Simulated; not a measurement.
Values are calculated unless marked as measured or tabulated.
Task: Neutral thorium, 90 electrons, occupied as [Rn] 6d2 7s2. Code: a radial shooting solver on a logarithmic mesh with Libxc functionals. Model: Dirac Kohn-Sham, PBE, spin-unpolarised, spherical densities, finite nucleus; open shells are shared between the two j in proportion to 2j + 1; Fermi nuclear charge, rms radius 5.7848 fm. Some entries of the table are withheld. Estimate them.

| orbital | occ. | eigenvalue (eV) | <1/r> (bohr^-1) |
|---|---|---|---|
| 1s1/2 | 2 | (1) | 117.8 |
| 2s1/2 | 2 | -20315.14 | 29.65 |
| 2p1/2 | 2 | -19593.14 | 29.63 |
| 2p3/2 | 4 | -16160.59 | 22.22 |
| 3s1/2 | 2 | -5090.620 | 10.82 |
| 3p1/2 | 2 | -4758.554 | 10.73 |
| 3p3/2 | 4 | -3972.421 | 8.776 |
| 3d3/2 | 4 | (2) | 8.678 |
| 3d5/2 | 6 | (3) | 8.274 |
| 4s1/2 | 2 | (4) | 4.631 |
| 4p1/2 | 2 | (5) | 4.524 |
| 4p3/2 | 4 | (6) | 3.851 |
| 4d3/2 | 4 | -686.6460 | 3.667 |
| 4d5/2 | 6 | -649.1633 | 3.526 |
| 4f5/2 | 6 | -333.1959 | 3.248 |
| 4f7/2 | 8 | -323.6406 | 3.195 |
| 5s1/2 | 2 | -281.5409 | 2.034 |
| 5p1/2 | 2 | -224.5805 | 1.923 |
| 5p3/2 | 4 | -178.1858 | 1.677 |
| 5d3/2 | 4 | -94.4984 | 1.453 |
| 5d5/2 | 6 | -87.6657 | 1.401 |
| 6s1/2 | 2 | -45.5614 | 0.8633 |
| 6p1/2 | 2 | -29.1431 | (7) |
| 6p3/2 | 4 | -21.3210 | (8) |
| 7s1/2 | 2 | -4.4129 | 0.3093 |
| 6d3/2 | 0.8 | (9) | 0.4238 |
| 6d5/2 | 1.2 | (10) | 0.4006 |

Result: 
(1) 1s1/2 eigenvalue (eV): -109664.2
(2) 3d3/2 eigenvalue (eV): -3435.540
(3) 3d5/2 eigenvalue (eV): -3274.184
(4) 4s1/2 eigenvalue (eV): -1279.510
(5) 4p1/2 eigenvalue (eV): -1130.162
(6) 4p3/2 eigenvalue (eV): -927.5693
(7) 6p1/2 <1/r> (bohr^-1): 0.7644
(8) 6p3/2 <1/r> (bohr^-1): 0.6635
(9) 6d3/2 eigenvalue (eV): -3.4034
(10) 6d5/2 eigenvalue (eV): -2.8835

Time and hardware: the run behind this took 0.26 s (wall time) on one thread (processor not recorded).
